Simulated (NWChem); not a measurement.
System: AlH₄SF; SMILES of its parts S.[F][AlH2]

NWChem input:

```
start job
memory heap 200 mb stack 900 mb global 1100 mb
geometry units angstroms noautoz
  Al    -0.684044    -0.968157     0.016336
  H     -1.544652    -0.927165     1.352475
  H     -1.320914    -0.909648    -1.439166
  F      0.836864    -1.661862     0.133814
  S      0.088489     1.516388     0.095936
  H      0.927085     1.431455     1.149816
  H      1.086302     1.446910    -0.809946
end
basis spherical
  * library 6-31g*
end
dft
  xc xpbe96 cpbe96
  iterations 150
end
tddft
  nroots 8
  notriplet
end
task tddft energy
```

NWChem printed, in part:

```
             Northwest Computational Chemistry Package (NWChem) 7.3.0
             --------------------------------------------------------

 CS  symmetry detected

                             Geometry "geometry" -> ""
                             -------------------------

 Output coordinates in angstroms (scale by  1.889725989 to convert to a.u.)

  No.       Tag          Charge          X              Y              Z
 ---- ---------------- ---------- -------------- -------------- --------------
    1 Al                  13.0000    -0.65776475    -0.92206103     0.00000000
    2 H                    1.0000    -1.40937402    -0.88046124     1.40032314
    3 H                    1.0000    -1.40937402    -0.88046124    -1.40032314
    4 F                    9.0000     0.87510373    -1.59918958     0.00000000
    5 S                   16.0000     0.09165701     1.57082370     0.00000000
    6 H                    1.0000     1.01362201     1.50362142     0.98313923
    7 H                    1.0000     1.01362201     1.50362142    -0.98313923

 Effective nuclear repulsion energy (a.u.)     140.8749011729

      Symmetry information
      --------------------

 Group name             Cs
 Group number              2
 Group order               2
 No. of unique centers     5

  pbe96 is a nonlocal functional; adding pw91lda local functional.

                                 NWChem DFT Module
                                 -----------------

 Summary of "ao basis" -> "ao basis" (spherical)
 ------------------------------------------------------------------------------
       Tag                 Description            Shells   Functions and Types
 ---------------- ------------------------------  ------  ---------------------
 Al                          6-31g*                  8       18   4s3p1d
 H                           6-31g*                  2        2   2s
 F                           6-31g*                  6       14   3s2p1d
 S                           6-31g*                  8       18   4s3p1d

      Symmetry analysis of basis
      --------------------------

        a'         40
        a"         18

            General Information
            -------------------
          SCF calculation type: DFT
          Wavefunction type:  closed shell.
          No. of atoms     :     7
          No. of electrons :    42
           Alpha electrons :    21
            Beta electrons :    21
          Charge           :     0
          Spin multiplicity:     1
          Use of symmetry is: off; symmetry adaption is: on
          Maximum number of iterations: 150
          AO basis - number of functions:    58
                     number of shells:    30
          Convergence on energy requested:  1.00D-06
          Convergence on density requested:  1.00D-05
          Convergence on gradient requested:  5.00D-04

              XC Information
              --------------
          PerdewBurkeErnzerhof Exchange Functional  1.000
            Perdew 1991 LDA Correlation Functional  1.000 local
           PerdewBurkeErnz. Correlation Functional  1.000 non-local

             Grid Information
             ----------------
          Grid used for XC integration:  medium
          Radial quadrature: Mura-Knowles
          Angular quadrature: Lebedev.
          Tag              B.-S. Rad. Rad. Pts. Rad. Cut. Ang. Pts.
          ---              ---------- --------- --------- ---------
          Al                  1.25       88           9.0       590
          H                   0.35       45          11.0       434
          F                   0.50       49           9.0       434
          S                   1.00       88          10.0       590
          Grid pruning is: on
          Number of quadrature shells:   405
          Spatial weights used:  Erf1

      Superposition of Atomic Density Guess
      -------------------------------------

 Sum of atomic energies:        -740.67959383

      Non-variational initial energy
      ------------------------------

 Total energy =    -741.038845
 1-e energy   =   -1307.642544
 2-e energy   =     425.728798
 HOMO         =      -0.348167
 LUMO         =       0.041017

      Symmetry analysis of molecular orbitals - initial
      -------------------------------------------------

  Numbering of irreducible representations:

     1 a'          2 a"

  Orbital symmetries:

[...]

                                NWChem TDDFT Module
                                -------------------

            General Information
            -------------------
           No. of orbitals :     116
            Alpha orbitals :      58
             Beta orbitals :      58
        Alpha frozen cores :       0
         Beta frozen cores :       0
     Alpha frozen virtuals :       0
      Beta frozen virtuals :       0
         Spin multiplicity :       1
    Number of AO functions :      58
        Use of symmetry is : off
      Symmetry adaption is : on
         Schwarz screening :  0.10D-07

              XC Information
              --------------
   PerdewBurkeErnzerhof Exchange Functional   1.00
     Perdew 1991 LDA Correlation Functional   1.00 local
    PerdewBurkeErnz. Correlation Functional   1.00 non-local

             TDDFT Information
             -----------------
          Calculation type : TDDFT
         Wavefunction type : Restricted singlets
          No. of electrons :      42
           Alpha electrons :      21
            Beta electrons :      21
              No. of roots :       8
          Max subspacesize :    5600
            Max iterations :     100
               Target root :       1
           Target symmetry : none
      Symmetry restriction : off
                 Algorithm : Optimal
        Davidson threshold :  0.10D-03

    8 smallest eigenvalue differences (eV)
--------------------------------------------------------
  No. Spin  Occ  Vir  Irrep   E(Occ)    E(Vir)   E(Diff)
--------------------------------------------------------
    1    1   21   22 a'       -0.239    -0.054     5.039
    2    1   21   23 a"       -0.239    -0.032     5.635
    3    1   20   22 a"       -0.271    -0.054     5.914
    4    1   20   23 a'       -0.271    -0.032     6.509
    5    1   21   24 a"       -0.239     0.005     6.634
    6    1   19   22 a"       -0.303    -0.054     6.771
    7    1   18   22 a'       -0.307    -0.054     6.883
    8    1   21   25 a"       -0.239     0.016     6.941
--------------------------------------------------------

  Entering Davidson iterations
  Restricted singlet excited states

  Iter   NTrls   NConv    DeltaV     DeltaE      Time
  ----  ------  ------  ---------  ---------  ---------
    1      8       0     0.14E+00   0.10+100        4.2
    2     16       0     0.36E-01   0.42E-02        4.2
    3     32       0     0.16E-01   0.54E-03        6.1
    4     48       0     0.65E-02   0.17E-03        6.0
    5     64       1     0.29E-02   0.24E-04        6.0
    6     78       3     0.14E-02   0.34E-05        5.5
    7     88       5     0.76E-03   0.48E-06        4.6
    8     94       7     0.30E-03   0.13E-06        3.5
    9     96       7     0.11E-03   0.22E-07        2.6
   10     98       8     0.52E-04   0.37E-08        2.6
  ----  ------  ------  ---------  ---------  ---------
  Convergence criterion met

  Ground state a'       -742.464564986363 a.u.

  ----------------------------------------------------------------------------
  Root   1 singlet a'             0.188022327 a.u.                5.1164 eV
  ----------------------------------------------------------------------------
     Transition Moments    X -0.20894   Y -0.37541   Z  0.00000
     Dipole Oscillator Strength                    0.0231376411
     Electric Quadrupole                           0.0000000036
     Magnetic Dipole                               0.0000000969
     Total Oscillator Strength                     0.0231377417

     Occ.   21  a"  ---  Virt.   22  a"   0.99670 X
  ----------------------------------------------------------------------------
  Root   2 singlet a"             0.208272812 a.u.                5.6674 eV
  ----------------------------------------------------------------------------
     Transition Moments    X  0.00000   Y  0.00000   Z  0.03795
     Dipole Oscillator Strength                    0.0001999415
     Electric Quadrupole                           0.0000000238
     Magnetic Dipole                               0.0000010745
     Total Oscillator Strength                     0.0002010398

     Occ.   21  a"  ---  Virt.   23  a'   0.99867 X
  ----------------------------------------------------------------------------
  Root   3 singlet a"             0.220916158 a.u.                6.0114 eV
  ----------------------------------------------------------------------------
     Transition Moments    X -0.00000   Y -0.00000   Z  0.05158
     Dipole Oscillator Strength                    0.0003918811
     Electric Quadrupole                           0.0000000324
     Magnetic Dipole                               0.0000000650
     Total Oscillator Strength                     0.0003919784

     Occ.   17  a'  ---  Virt.   22  a"   0.06239 X
     Occ.   20  a'  ---  Virt.   22  a"   0.99608 X
  ----------------------------------------------------------------------------
  Root   4 singlet a"             0.248209097 a.u.                6.7541 eV
  ----------------------------------------------------------------------------
     Transition Moments    X  0.00000   Y  0.00000   Z -0.02059
     Dipole Oscillator Strength                    0.0000701796
     Electric Quadrupole                           0.0000001034
     Magnetic Dipole                               0.0000021153
     Total Oscillator Strength                     0.0000723983

[...]
```

Level: PBE/6-31G* (spherical d), full TDDFT. Structure relaxed at the B3LYP/6-31G* (spherical d) level.
